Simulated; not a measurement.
Reading a saddle point

A first-order saddle point of C₂H₁₀BN, closed shell, PBE0-D4/def2-TZVP, with one imaginary mode of 1330i cm⁻¹:

```tsv
atom	x (Å)	y (Å)	z (Å)
B1	-0.1185	0.1510	0.0087
N2	1.1397	0.8087	0.7109
C3	-0.8412	-0.9437	0.9037
C4	0.0770	-0.0810	-1.5500
H5	-0.0264	1.4693	0.5067
H6	-0.9251	1.2878	0.1066
H7	1.3855	0.4862	1.6326
H8	1.9441	1.0110	0.1399
H9	-0.2398	-1.8611	0.9041
H10	-1.8291	-1.2094	0.5176
H11	-0.9700	-0.6414	1.9482
H12	0.7371	-0.9434	-1.7044
H13	0.5319	0.7706	-2.0668
H14	-0.8651	-0.3045	-2.0578
```

Basis: def2-TZVPP and def2-QZVPP; cores frozen in the correlated methods. Extrapolation: Hartree–Fock as exp(−7.88 √X), correlation as X^−2.97.

(1) Which contacts change along the imaginary mode, and what lies on either side? (Judge from chemistry; the calculation decides.)

(2) Which side is lower, and how far does the saddle lie above each? (An estimate is asked for; the value comes from the calculation.)

No T1 diagnostic of these runs exceeds 0.011.

Results:

(1) Computed: The step is C₂H₈BN ([CH3][B]([CH3])[NH2]) + H₂ → C₂H₇B ([CH3][BH][CH3]) + NH₃ (still joined by a long B–N bond), with the molecules in contact on both sides. Shortening one way: B1–H6, N2–H5; lengthening the same way: B1–N2, H5–H6.
```json
{"pair": "B1–H6", "one side (Å)": "3.65", "saddle (Å)": "1.40", "other side (Å)": "1.22"}
{"pair": "N2–H5", "one side (Å)": "2.97", "saddle (Å)": "1.36", "other side (Å)": "1.01"}
{"pair": "B1–N2", "one side (Å)": "1.40", "saddle (Å)": "1.58", "other side (Å)": "1.66"}
{"pair": "H5–H6", "one side (Å)": "0.75", "saddle (Å)": "1.00", "other side (Å)": "2.53"}
```

(2) The calculation gives: The side with B1–N2, H5–H6 short is lower by 6.77 kcal/mol; the saddle lies 43.44 kcal/mol above it and 36.67 kcal/mol above the other (CCSD(T) at an estimated basis limit (MP2 extrapolated from triple and quadruple zeta, plus CCSD(T) − MP2 in triple zeta); electronic energies).

Labels in which every atom is bracketed show which atoms are joined, not bond orders.

For scale, one of the runs: CCSD(T)/def2-TZVPP, 264 basis functions, launched by `dft run in.yaml --threads 4 --pin off --events-out ev --progress --plain --max-ram 9574MiB`. The run took 2.8 min on 4 CPU threads of an Intel Xeon (shared host), with 6.8 GiB of host memory at its peak.
